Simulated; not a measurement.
[W(PH2)(CO)5]- (C₅H₂O₅PW⁻), relaxed as a singlet with RKS PBE-D4/def2-SVP, starting from the GFN2-xTB geometry. Force threshold 0.03 eV/Å.

In the def2 sets W takes a core potential; there is no spin–orbit coupling.

Start:

```csv
atom,x (Å),y (Å),z (Å)
W1,0.1007,-0.3173,0.1807
P2,-1.2088,1.2340,-1.4471
H3,-1.5043,2.3340,-0.6618
H4,-0.2022,1.9381,-2.0835
C5,1.1428,-1.4229,1.4394
O6,1.7527,-2.0754,2.1759
C7,-1.2771,0.1357,1.5426
O8,-2.1082,0.4447,2.2775
C9,1.3599,-0.6429,-1.3252
O10,2.0480,-0.7768,-2.2392
C11,0.9682,1.4510,0.4997
O12,1.3722,2.5274,0.5788
C13,-0.9228,-1.9450,-0.3216
O14,-1.5213,-2.8847,-0.6161
```

| step | energy (eV) | largest force component (eV/Å) | SCF passes |
| --- | --- | --- | --- |
| 1 | -26538.7747 | 2.226 | 25 |
| 2 | -26539.2141 | 0.539 | 29 |
| 3 | -26539.2559 | 0.198 | 29 |
| 4 | -26539.2600 | 0.052 | 23 |
| 5 | -26539.2608 | 0.033 | 22 |
| 6 | -26539.2610 | 0.018 | 23 |

Force components are those of the run's own axes.

End:

| atom | x (Å) | y (Å) | z (Å) |
| --- | --- | --- | --- |
| W1 | 0.118 | -0.319 | 0.196 |
| P2 | -1.324 | 1.172 | -1.536 |
| H3 | -1.607 | 2.308 | -0.680 |
| H4 | -0.241 | 1.895 | -2.173 |
| C5 | 1.211 | -1.383 | 1.490 |
| O6 | 1.865 | -1.993 | 2.258 |
| C7 | -1.324 | 0.152 | 1.581 |
| O8 | -2.168 | 0.442 | 2.337 |
| C9 | 1.397 | -0.650 | -1.376 |
| O10 | 2.098 | -0.815 | -2.298 |
| C11 | 1.055 | 1.472 | 0.572 |
| O12 | 1.551 | 2.517 | 0.747 |
| C13 | -0.992 | -1.945 | -0.384 |
| O14 | -1.640 | -2.854 | -0.734 |

By distances, no bond broke or formed. The bond that changes most is W1–P2, from 2.60 to 2.70 Å (atoms count from 1).

No frequencies were taken in this run, so the end may be a saddle point.

It took 20 s on 4 threads of Arm Neoverse V1 on a shared host.
